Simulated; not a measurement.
**Molecular dynamics of C2H3OSi, charge -1**

The input (input.yaml):

```yaml
crystal:
  periodic: [false, false, false]
  atoms:
    - { symbol: O, position_ang: [-1.482492, 0.398831, -1.246155] }
    - { symbol: C, position_ang: [-0.909554, 0.689081, -0.021415] }
    - { symbol: C, position_ang: [0.338646, 0.1326, 0.343291] }
    - { symbol: Si, position_ang: [1.021223, -1.406719, -0.394847] }
    - { symbol: H, position_ang: [-2.048795, 1.059654, -0.472705] }
    - { symbol: H, position_ang: [0.782445, 0.577527, 1.257872] }
    - { symbol: H, position_ang: [2.298526, -1.450974, 0.533949] }
total_charge: -1
basis:
  gaussian: { orbitals: def2-SVP }
hamiltonian:
  xc: pbe
md:
  timestep: 0.5
  n_steps: 200
  ensemble: nve
  temperature: 300.0
  initial_velocities: maxwell_boltzmann
  seed: 11342
```

Run as:

```bash
$ dft run input.yaml --threads 1 --pin off --max-ram 2048MiB --backend cpu --events-out ev --progress --plain --runs-dir out
```

It starts at the highest image of a converged band. Of that band: Neighbouring images differ by up to 1.5 eV, so the band resolves the path poorly. A vibrational analysis at the climbing image gives one clearly imaginary mode, 1641i cm⁻¹: a first-order saddle point.

Output, in part (one step line in 4, the closing report, with atoms numbered from 0):

```
md step     0: t =     0.00 fs  T =   300.0 K  F+E_penalty+E_count = -12028.98697765 eV  E_kin = 0.193890 eV  conserved = -12028.79308765 eV  (47 SCF iters)
md step     4: t =     2.00 fs  T =   281.8 K  F+E_penalty+E_count = -12028.97497763 eV  E_kin = 0.182154 eV  conserved = -12028.79282355 eV  (33 SCF iters)
md step     8: t =     4.00 fs  T =   313.6 K  F+E_penalty+E_count = -12028.99508792 eV  E_kin = 0.202683 eV  conserved = -12028.79240486 eV  (33 SCF iters)
md step    12: t =     6.00 fs  T =   568.0 K  F+E_penalty+E_count = -12029.15871101 eV  E_kin = 0.367074 eV  conserved = -12028.79163679 eV  (33 SCF iters)
md step    16: t =     8.00 fs  T =  1382.9 K  F+E_penalty+E_count = -12029.68412383 eV  E_kin = 0.893763 eV  conserved = -12028.79036118 eV  (32 SCF iters)
md step    20: t =    10.00 fs  T =  3178.7 K  F+E_penalty+E_count = -12030.84927925 eV  E_kin = 2.054413 eV  conserved = -12028.79486590 eV  (31 SCF iters)
md step    24: t =    12.00 fs  T =  4588.9 K  F+E_penalty+E_count = -12031.76803161 eV  E_kin = 2.965832 eV  conserved = -12028.80219934 eV  (31 SCF iters)
md step    28: t =    14.00 fs  T =  3846.4 K  F+E_penalty+E_count = -12031.28222882 eV  E_kin = 2.485897 eV  conserved = -12028.79633221 eV  (29 SCF iters)
md step    32: t =    16.00 fs  T =  2300.9 K  F+E_penalty+E_count = -12030.27933849 eV  E_kin = 1.487079 eV  conserved = -12028.79225987 eV  (34 SCF iters)
md step    36: t =    18.00 fs  T =  1268.1 K  F+E_penalty+E_count = -12029.61113053 eV  E_kin = 0.819564 eV  conserved = -12028.79156681 eV  (34 SCF iters)
md step    40: t =    20.00 fs  T =   965.4 K  F+E_penalty+E_count = -12029.41709750 eV  E_kin = 0.623916 eV  conserved = -12028.79318120 eV  (34 SCF iters)
md step    44: t =    22.00 fs  T =   860.4 K  F+E_penalty+E_count = -12029.35011624 eV  E_kin = 0.556105 eV  conserved = -12028.79401077 eV  (34 SCF iters)
md step    48: t =    24.00 fs  T =   650.3 K  F+E_penalty+E_count = -12029.21351360 eV  E_kin = 0.420319 eV  conserved = -12028.79319454 eV  (34 SCF iters)
md step    52: t =    26.00 fs  T =   618.4 K  F+E_penalty+E_count = -12029.19166499 eV  E_kin = 0.399703 eV  conserved = -12028.79196151 eV  (34 SCF iters)
md step    56: t =    28.00 fs  T =  1206.5 K  F+E_penalty+E_count = -12029.57156125 eV  E_kin = 0.779772 eV  conserved = -12028.79178948 eV  (34 SCF iters)
md step    60: t =    30.00 fs  T =  2481.1 K  F+E_penalty+E_count = -12030.39682357 eV  E_kin = 1.603567 eV  conserved = -12028.79325667 eV  (33 SCF iters)
md step    64: t =    32.00 fs  T =  3931.0 K  F+E_penalty+E_count = -12031.33728889 eV  E_kin = 2.540582 eV  conserved = -12028.79670715 eV  (33 SCF iters)
md step    68: t =    34.00 fs  T =  4389.9 K  F+E_penalty+E_count = -12031.64010204 eV  E_kin = 2.837211 eV  conserved = -12028.80289123 eV  (32 SCF iters)
md step    72: t =    36.00 fs  T =  2656.2 K  F+E_penalty+E_count = -12030.50980200 eV  E_kin = 1.716685 eV  conserved = -12028.79311741 eV  (31 SCF iters)
md step    76: t =    38.00 fs  T =  1543.4 K  F+E_penalty+E_count = -12029.78955100 eV  E_kin = 0.997472 eV  conserved = -12028.79207881 eV  (32 SCF iters)
md step    80: t =    40.00 fs  T =  1805.3 K  F+E_penalty+E_count = -12029.96175388 eV  E_kin = 1.166748 eV  conserved = -12028.79500616 eV  (30 SCF iters)
md step    84: t =    42.00 fs  T =  2221.2 K  F+E_penalty+E_count = -12030.22969924 eV  E_kin = 1.435590 eV  conserved = -12028.79410921 eV  (29 SCF iters)
md step    88: t =    44.00 fs  T =  2832.3 K  F+E_penalty+E_count = -12030.62565659 eV  E_kin = 1.830505 eV  conserved = -12028.79515117 eV  (34 SCF iters)
md step    92: t =    46.00 fs  T =  3281.3 K  F+E_penalty+E_count = -12030.91740259 eV  E_kin = 2.120733 eV  conserved = -12028.79666963 eV  (34 SCF iters)
md step    96: t =    48.00 fs  T =  3051.6 K  F+E_penalty+E_count = -12030.76831068 eV  E_kin = 1.972217 eV  conserved = -12028.79609371 eV  (34 SCF iters)
md step   100: t =    50.00 fs  T =  2287.8 K  F+E_penalty+E_count = -12030.27248016 eV  E_kin = 1.478608 eV  conserved = -12028.79387200 eV  (33 SCF iters)
md step   104: t =    52.00 fs  T =  1711.8 K  F+E_penalty+E_count = -12029.89885796 eV  E_kin = 1.106322 eV  conserved = -12028.79253590 eV  (34 SCF iters)
md step   108: t =    54.00 fs  T =  1794.3 K  F+E_penalty+E_count = -12029.95266493 eV  E_kin = 1.159650 eV  conserved = -12028.79301454 eV  (33 SCF iters)
md step   112: t =    56.00 fs  T =  2461.1 K  F+E_penalty+E_count = -12030.38425904 eV  E_kin = 1.590597 eV  conserved = -12028.79366211 eV  (34 SCF iters)
md step   116: t =    58.00 fs  T =  3482.7 K  F+E_penalty+E_count = -12031.04720451 eV  E_kin = 2.250844 eV  conserved = -12028.79636005 eV  (32 SCF iters)
md step   120: t =    60.00 fs  T =  3867.1 K  F+E_penalty+E_count = -12031.29961957 eV  E_kin = 2.499276 eV  conserved = -12028.80034369 eV  (32 SCF iters)
md step   124: t =    62.00 fs  T =  2712.1 K  F+E_penalty+E_count = -12030.54759174 eV  E_kin = 1.752815 eV  conserved = -12028.79477694 eV  (34 SCF iters)
md step   128: t =    64.00 fs  T =  1525.9 K  F+E_penalty+E_count = -12029.77780515 eV  E_kin = 0.986198 eV  conserved = -12028.79160705 eV  (33 SCF iters)
md step   132: t =    66.00 fs  T =  1389.7 K  F+E_penalty+E_count = -12029.69070538 eV  E_kin = 0.898168 eV  conserved = -12028.79253736 eV  (33 SCF iters)
md step   136: t =    68.00 fs  T =  2061.1 K  F+E_penalty+E_count = -12030.12529006 eV  E_kin = 1.332073 eV  conserved = -12028.79321752 eV  (33 SCF iters)
md step   140: t =    70.00 fs  T =  3204.7 K  F+E_penalty+E_count = -12030.86584195 eV  E_kin = 2.071223 eV  conserved = -12028.79461882 eV  (30 SCF iters)
md step   144: t =    72.00 fs  T =  4153.4 K  F+E_penalty+E_count = -12031.48462540 eV  E_kin = 2.684318 eV  conserved = -12028.80030744 eV  (33 SCF iters)
md step   148: t =    74.00 fs  T =  3618.7 K  F+E_penalty+E_count = -12031.13353875 eV  E_kin = 2.338741 eV  conserved = -12028.79479758 eV  (32 SCF iters)
md step   152: t =    76.00 fs  T =  2481.4 K  F+E_penalty+E_count = -12030.39961126 eV  E_kin = 1.603702 eV  conserved = -12028.79590908 eV  (31 SCF iters)
md step   156: t =    78.00 fs  T =  1134.9 K  F+E_penalty+E_count = -12029.52498947 eV  E_kin = 0.733476 eV  conserved = -12028.79151330 eV  (34 SCF iters)
md step   160: t =    80.00 fs  T =   767.6 K  F+E_penalty+E_count = -12029.28701679 eV  E_kin = 0.496121 eV  conserved = -12028.79089621 eV  (33 SCF iters)
md step   164: t =    82.00 fs  T =  1689.2 K  F+E_penalty+E_count = -12029.88408987 eV  E_kin = 1.091713 eV  conserved = -12028.79237720 eV  (34 SCF iters)
md step   168: t =    84.00 fs  T =  3287.6 K  F+E_penalty+E_count = -12030.92138144 eV  E_kin = 2.124801 eV  conserved = -12028.79658040 eV  (32 SCF iters)
md step   172: t =    86.00 fs  T =  4222.1 K  F+E_penalty+E_count = -12031.52683318 eV  E_kin = 2.728744 eV  conserved = -12028.79808873 eV  (33 SCF iters)
md step   176: t =    88.00 fs  T =  3814.6 K  F+E_penalty+E_count = -12031.26309877 eV  E_kin = 2.465369 eV  conserved = -12028.79772931 eV  (34 SCF iters)
md step   180: t =    90.00 fs  T =  2522.7 K  F+E_penalty+E_count = -12030.42368446 eV  E_kin = 1.630429 eV  conserved = -12028.79325593 eV  (34 SCF iters)
md step   184: t =    92.00 fs  T =  1763.2 K  F+E_penalty+E_count = -12029.93233971 eV  E_kin = 1.139551 eV  conserved = -12028.79278902 eV  (34 SCF iters)
md step   188: t =    94.00 fs  T =  1856.3 K  F+E_penalty+E_count = -12029.99392027 eV  E_kin = 1.199753 eV  conserved = -12028.79416720 eV  (32 SCF iters)
md step   192: t =    96.00 fs  T =  2444.2 K  F+E_penalty+E_count = -12030.37446753 eV  E_kin = 1.579656 eV  conserved = -12028.79481200 eV  (31 SCF iters)
md step   196: t =    98.00 fs  T =  3238.7 K  F+E_penalty+E_count = -12030.88991766 eV  E_kin = 2.093167 eV  conserved = -12028.79675092 eV  (31 SCF iters)
md step   200: t =   100.00 fs  T =  3537.3 K  F+E_penalty+E_count = -12031.08351014 eV  E_kin = 2.286141 eV  conserved = -12028.79736932 eV  (29 SCF iters)
Total energy: -12031.08354234 eV, -442.1341652195 hartree
Atom 0 at    -1.634126     0.452365    -1.163954 Å, force    -1.824902     0.644080    -1.930698 eV/Å
Atom 1 at    -0.861594     0.760610    -0.309374 Å, force     3.010791    -0.040986     2.985955 eV/Å
Atom 2 at     0.143596    -0.056679     0.410495 Å, force    -0.466881     0.138338    -0.435228 eV/Å
Atom 3 at     1.145836    -1.410297    -0.383810 Å, force    -0.659990     0.874779     0.091662 eV/Å
Atom 4 at    -0.582874     1.860704     0.345247 Å, force    -1.603726    -0.691371    -1.843241 eV/Å
Atom 5 at     0.029419     0.581493     1.325469 Å, force     1.542408    -0.902606     0.679585 eV/Å
Atom 6 at     2.273055    -1.602923     0.666628 Å, force     0.002300    -0.022235     0.451964 eV/Å
Dipole moment:    -0.196781     0.251020     0.168737 e Å
```

The run went to its last step. The conserved energy stayed within 1.4 meV per atom of its start (net change -0.61 meV per atom), so the integration is sound. The system heated up, since it started high on the potential surface and ran downhill. A run of 0.1 ps of so small a system gives no equilibrium averages. The orbitals stay closed-shell, which can raise the energy where a bond breaks towards radicals; this wasn't checked here. Limits of this set-up: an anion without diffuse functions, the dipole of an ion depends on the origin.

The step under study would form O1–H5 and break C2–H5. These pairs go: O1–H5 1.16 → 2.32 Å, C2–H5 1.28 → 1.31 Å. In the last frame they stand as before the step (other bonds may differ from the relaxed reactants and products). These pairs come and go: their bonding changes 7 times, last at 81 of 100 fs, so the outcome isn't settled. It ends as one piece, C2H3OSi (total charge -1). Pairs count as bonded within 1.25 times the sum of covalent radii (0.12 Å more for H–H).

Last frame:

```xyz
7
Properties=species:S:1:pos:R:3
O -1.634 0.452 -1.164
C -0.862 0.761 -0.309
C 0.144 -0.057 0.410
Si 1.146 -1.410 -0.384
H -0.583 1.861 0.345
H 0.029 0.582 1.325
H 2.273 -1.603 0.667
```

Run time: 4.8 min on 1 thread of Arm Neoverse V2 (shared host), peak memory 0.14 GiB.
